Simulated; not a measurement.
Species: No53+. Configuration: [Kr] 4d10 4f3.

All-electron calculation, scalar-relativistic Kohn-Sham, PBEsol, spin-polarised, spherical densities, finite nucleus; open shells are filled with parallel spins first (spin-orbit coupling, left out, can overturn this in heavy ions); Fermi nuclear charge, rms radius 5.9 fm (estimated from 0.836 A^(1/3) + 0.57 fm). Program: a radial shooting solver on a logarithmic mesh with Libxc functionals.

Energy parts (Ry):
part                        energy
total                  -69149.5556
kinetic                 86310.1114
electron-nucleus      -169304.2664
Hartree                 14750.1483
exchange-correlation     -905.5488

Orbitals (lengths in bohr, moments of r in powers of bohr; <r^-3> diverges for s and p1/2; r(max) is where P^2 peaks):
orbital  occ.  eigenvalue (Ry)  <1/r>  <r^-3>    r(max)      <r^2>
1s down     1        -11209.85  149.8       -  0.006636  0.0001928
1s up       1        -11209.85  149.8       -  0.006636  0.0001928
2s up       1        -2339.010  35.38       -   0.04085   0.002838
2s down     1        -2338.989  35.39       -   0.04085   0.002838
2p up       3        -1901.632  27.63   74710   0.03613   0.002706
2p down     3        -1901.611  27.63   74710   0.03613   0.002706
3s up       1        -748.8079  12.96       -    0.1164    0.01806
3s down     1        -748.3605  12.96       -    0.1163    0.01804
3p up       3        -629.5351  10.83   19180    0.1217    0.02018
3p down     3        -629.0395  10.84   19210    0.1217    0.02016
3d up       5        -543.3421  9.901    1915   0.10000    0.01690
3d down     5        -542.9520  9.908    1918   0.09994    0.01688
4s up       1        -323.8827  5.996       -    0.2516    0.07504
4s down     1        -323.2622  5.990       -    0.2517    0.07513
4p up       3        -282.1308  5.196    6154    0.2709    0.08710
4p down     3        -281.5748  5.189    6136    0.2710    0.08723
4d up       5        -248.2772  4.771   600.9    0.2686    0.08880
4d down     5        -247.7193  4.764   598.7    0.2687    0.08898
4f up       3        -218.3418  4.482   149.1    0.2210    0.07463
4f down     0        -217.6514  4.478   148.8    0.2212    0.07485

The highest occupied level is 4f up at -2970.7 eV. The density falls to 0.001 e/bohr^3 at r = 0.82 bohr. The electron density at the nucleus is 1.632e+07 e/bohr^3 (large components only). Spin moment in Bohr magnetons: 3. For comparison, the ionisation energy in NIST's Atomic Spectra Database is 2950 eV (theoretical). In exact Kohn-Sham theory the highest level is minus the ionisation energy, but local and semilocal functionals leave it too shallow, through self-interaction and a potential that decays too fast; potentials with the right tail come closer. Summed over all electrons, <r^2> = 2.134 bohr^2, which gives a Langevin (diamagnetic) susceptibility term of -1.69 x 10^-6 cm^3/mol. The spin density at the nucleus is -131.7 e/bohr^3 (1s 0.2, 2s -36.2, 3s -301.8, 4s 206.1).

Run time: the calculation behind this took 0.22 s (wall time) on one thread (processor not recorded).
